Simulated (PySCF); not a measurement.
An unknown gives this computed stick spectrum. Method: TDDFT PBE0/def2-SVPD, vertical, gas phase, core orbitals frozen in the response (PySCF 2.14.0, density-fitted response routines). Geometries: GFN2-xTB, one conformer each.

```csv
state,E (eV),λ (nm),f
S1,6.36,194.9,0.016
S2,6.47,191.8,0.014
S3,6.89,180.1,0.060
S4,6.96,178.1,0.0033
S5,7.07,175.5,0.165
S6,7.14,173.6,0.024
S7,7.39,167.7,0.028
S8,7.54,164.4,0.013
```

Question: Which candidate is it? All have the formula C5H10O2Si.
A. `C=CO[C@H]1CCO[SiH2]1`
B. `C=CCO[Si@H](C)C=O`
C. `C=CO[C@@H]1CO[SiH2]C1`
D. `C(=O)[Si@@H](OC1CC1)C`

Answer: C. Its S1, at 6.36 eV, is the highest among the candidates; the nearest of the others has S1 at 5.96 eV. S1 is HOMO→LUMO+1 (52%), HOMO→LUMO (38%). Löwdin shares by element: HOMO carbon 58% or more, oxygen 25% or more (atoms not listed hold the other 17%); LUMO silicon 37%, hydrogen 24% or more, oxygen 11% or more (atoms not listed hold the other 28%). At the same level the other candidates give, for their lowest levels:
- `C=CO[C@H]1CCO[SiH2]1`: 5.96 eV (f 0.043); 6.28 eV (f 0.024); 6.70 eV (f 0.139); 6.81 eV (f 0.004); 6.91 eV (f 0.006); T1 4.49 eV; HOMO -6.77, LUMO 0.27 eV
- `C[Si@@H](C=O)OC1CC1`: 3.16 eV (f 0.001); 4.86 eV (f 0.003); 5.71 eV (f 0.004); 6.19 eV (f 0.001); 6.54 eV (f 0.034); T1 2.43 eV; HOMO -6.86, LUMO -1.57 eV
- `C=CCO[Si@H](C)C=O`: 3.13 eV (f 0.001); 5.12 eV (f 0.001); 5.90 eV (f 0.020); 6.08 eV (f 0.002); 6.37 eV (f 0.028); T1 2.40 eV; HOMO -6.84, LUMO -1.55 eV
Triplets come from the Tamm–Dancoff approximation.

Cost: 4 timed runs behind this (TDDFT PBE0/def2-SVPD; inputs of 18 atoms) took 1.8 to 2 min of wall time each, on one thread of Arm Neoverse N1. The hosts were shared with other jobs.
